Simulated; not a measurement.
`FC(F)(F)[O][SnH3]` + NH₃ → `[NH2][SnH3]` + `OC(F)(F)F` at 700 K and 1 bar (ligand exchange at the Sn–O bond).

Gas-phase electronic energies from the program, PBE0-D4/def2-TZVP geometries. CCSD(T)/CBS is the MP2 limit (def2-TZVPP, def2-QZVPP) plus CCSD(T) − MP2 in def2-TZVPP, frozen cores. This one scheme is used for every species. Elements past krypton have def2 core potentials. For Sn outer-core shells are correlated without core-valence functions, which leaves a few kJ/mol of doubt a bond. One conformer a species, not always the lowest.

```tsv
species	CCSD(T)/CBS energy (Eh)	H − E (kJ/mol)	S (J/(mol·K))
`FC(F)(F)[O][SnH3]`	-628.44046	183.0	497.2
NH₃	-56.50880	116.9	226.5
`[NH2][SnH3]`	-271.71442	171.8	369.2
`OC(F)(F)F`	-413.21409	127.1	364.8
```

H − E and S are ideal-gas, rigid-rotor, harmonic terms from PBE0-D4/def2-TZVP, for one conformer and one mirror image of each species. 1 Eh = 2625.50 kJ/mol, R = 8.31446 J/(mol·K).

By hand: ΔE, ΔH, ΔS and ΔG.

ΔE = (-271.71442) + (-413.21409) − (-628.44046) − (-56.50880) = 0.02075 Eh = 54.5 kJ/mol. Δ(H − E) = 171.8 + 127.1 − 183.0 − 116.9 = -1.0, so ΔH = 53.5 kJ/mol. ΔS = 369.2 + 364.8 − 497.2 − 226.5 = 10.3 J/(mol·K). ΔG = 53.5 − 700 × (10.3)/1000 = 46.3 kJ/mol.

By hand: the equilibrium constant, and the temperature at which ΔG would vanish if ΔH and ΔS stayed fixed.

log₁₀ K = −ΔG/(RT ln 10) = -3.5. ΔG = 0 at ΔH/ΔS = 5194 K, far beyond where these terms or the molecules hold.

The number of gas molecules stays the same, so ΔS is small and ΔH decides. A doubt of 5 kJ/mol in ΔE shifts log₁₀ K by 0.4 here. Other conformers and mirror images would add mixing entropy, several J/(mol·K) or more a flexible species. Modes under 60 cm⁻¹, often nearly free rotors, make the harmonic entropy too high. These are equilibria of isolated gas molecules and say nothing of rates. Largest T1 diagnostic: 0.013 (customary marks: 0.02 for closed shells, 0.045 for open ones).

Wall-clock times of runs on species here (4 to 9 atoms): PBE0-D4/def2-TZVPP single point (4 runs), 0.46 to 3.5 s each; MP2/def2-QZVPP single point (3 runs), 9.5 to 22 s each; PBE0-D4/def2-TZVP relaxation (4 runs), 2.4 to 47 s each; PBE0-D4/def2-TZVP vibrational analysis (4 runs), 7.5 s to 2.8 min each. They ran on 2 to 4 threads of AMD EPYC 7R13 or Arm Neoverse V1 (where recorded). Some hosts were shared, so the times are rough. The program was a development build.
